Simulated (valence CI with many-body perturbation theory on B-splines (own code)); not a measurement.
## Rg¹⁰⁴⁺: what each term of the Hamiltonian does

Computed by relativistic CI+MBPT: five valence electrons over a frozen Dirac-Fock core [He], a basis of 9 s, 9 p, 8 d, 6 f, 3 g, 1 h functions for each j, with the one-electron correlation potential Σ1, the two-electron term Σ2, the three-electron term Σ3, Breit, model QED; selected CI, second order for the rest (own B-spline code, finite nucleus).

No measured spectrum was set against this ion. As an estimate, large intervals hold to a few tenths of a per cent, small ones and those within an open d or f shell to about a per cent. Among the levels kept, up to 1800 cm⁻¹ of a level comes from second order outside the variational space, and about a tenth of that is noise between levels of different J, which matters for small intervals. The start configuration was taken from a lighter ion of the sequence.

Each rung adds one term. CI alone is the Dirac-Coulomb CI over the frozen core; QED comes last and gives the full result, which names the levels. Energies are above (2s^2 2p1/2^2 2p3/2) J=3/2 on the same rung, in × 10³ cm⁻¹.

Levels are named by their leading jj configuration (3d3/2^4 stands for four electrons in 3d with j = 3/2), which in mixed levels can hold well under half, so a name can repeat and another be missing. Letters in brackets count levels of one name in rising energy.

| Level | CI alone |
| --- | --- |
| (2s^2 2p1/2 2p3/2^2) J=3/2 | 86437 |
| (2s^2 2p1/2 2p3/2^2) J=5/2 | 86820 |
| (2s^2 2p1/2 2p3/2^2) J=1/2 | 87356 |
| (2s 2p1/2^2 2p3/2^2) J=5/2 | 91562 |
| (2s 2p1/2^2 2p3/2^2) J=1/2 | 92845 |
| (2s 2p1/2^2 2p3/2^2) J=3/2 | 93035 |
| (2s^2 2p1/2^2 3s) J=1/2 | 151178 |
| (2s^2 2p1/2^2 3p1/2) J=1/2 | 152688 |
| (2s^2 2p3/2^3) J=3/2 | 174341 |
| (2s 2p1/2 2p3/2^3) J=3/2 [a] | 178449 |
| (2s 2p1/2 2p3/2^3) J=5/2 | 179103 |
| (2s 2p1/2 2p3/2^3) J=3/2 [b] | 180083 |
| (2s 2p1/2 2p3/2^3) J=1/2 | 179971 |
| (2s^2 2p1/2^2 3p3/2) J=3/2 | 178241 |
| (2s^2 2p1/2^2 3d3/2) J=3/2 | 179417 |
| (2p1/2^2 2p3/2^3) J=3/2 | 185485 |

Question: What do these energies become with core correlation, Breit and QED?

Answer: (2s^2 2p1/2 2p3/2^2) J=3/2 85327 (-1110.3); (2s^2 2p1/2 2p3/2^2) J=5/2 85422 (-1398.2); (2s^2 2p1/2 2p3/2^2) J=1/2 86335 (-1020.9); (2s 2p1/2^2 2p3/2^2) J=5/2 90342 (-1220.8); (2s 2p1/2^2 2p3/2^2) J=1/2 91953 (-891.30); (2s 2p1/2^2 2p3/2^2) J=3/2 91982 (-1053.1); (2s^2 2p1/2^2 3s) J=1/2 151129 (-48.30); (2s^2 2p1/2^2 3p1/2) J=1/2 152659 (-28.74); (2s^2 2p3/2^3) J=3/2 172247 (-2093.7); (2s 2p1/2 2p3/2^3) J=3/2 [a] 176351 (-2098.1); (2s 2p1/2 2p3/2^3) J=5/2 176637 (-2466.0); (2s 2p1/2 2p3/2^3) J=3/2 [b] 177840 (-2243.2); (2s 2p1/2 2p3/2^3) J=1/2 177869 (-2102.5); (2s^2 2p1/2^2 3p3/2) J=3/2 177908 (-332.39); (2s^2 2p1/2^2 3d3/2) J=3/2 179060 (-357.18); (2p1/2^2 2p3/2^3) J=3/2 183434 (-2050.3).

Question: How does the ionisation energy move along the ladder, and which term matters most?

Answer: CI alone 39889, + Σ1 39889, + Σ2 39890, + Σ3 39889, + Breit 39848, + QED 39830 eV. The largest step is Breit, -41 eV.

Run time: the run behind this needed 2.4 min on one thread of Arm Neoverse V2. The host was shared with other jobs, which can slow a run.
